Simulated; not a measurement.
## Ligand exchange: H2CO + C3H9AlO2 → CH2O2 + C3H9AlO

Species: H2CO (formaldehyde) `C=O`, singlet; C3H9AlO2 `C[CH](C)[Al]([OH])[OH]`, singlet; CH2O2 (formic acid) `O=CO`, singlet; C3H9AlO `C[CH](C)[AlH][OH]`, singlet. The partners trade H for OH: C–H and Al–OH bonds give way to C–OH and Al–H.

Shapes, held fixed at every level: PBE0-D4/def2-TZVP. Flexible molecules stand in one conformer, not always the lowest. Programs: an electronic-structure code. Electronic energies: no zero-point or thermal term.

Estimate ΔE of this reaction.

The highest level, CCSD(T)/CBS estimate, gives ΔE = +107.9 kJ/mol; the levels span +91.5 to +107.9. The column of differences is taken from that level and isn't an error. No measured value is set beside it here. The CBS estimate extrapolates MP2 from def2-TZVPP and def2-QZVPP and adds CCSD(T) − MP2 in the triple-zeta set, cores frozen.

| level | kind | ΔE (kJ/mol) | less CCSD(T)/CBS estimate |
| --- | --- | --- | --- |
| B3LYP-D4/def2-TZVPP | global hybrid | +97.4 | -10.5 |
| wB97M-V/def2-TZVPP | range-separated hybrid | +95.9 | -12.0 |
| wB97X-V/def2-TZVPP | range-separated hybrid | +91.5 | -16.4 |
| MP2/def2-TZVPP | perturbation theory | +106.9 | -1.0 |
| CCSD(T)/def2-TZVPP | coupled cluster or CI | +103.5 | -4.4 |
| CCSD/def2-TZVPP | coupled cluster or CI | +106.0 | -1.9 |
| CCSD(T)/CBS estimate | coupled cluster or CI | +107.9 | 0.0 |

Timing: 19 of the runs behind this (inputs of 4 to 15 atoms) took 0.5 s to 3.2 min of wall time each (median 7 s), on 2 to 4 threads of various AMD EPYC processors (where recorded), plus one NVIDIA H100 GPU for 4 of the runs. Some hosts and some GPUs were shared, and the program was a development build.
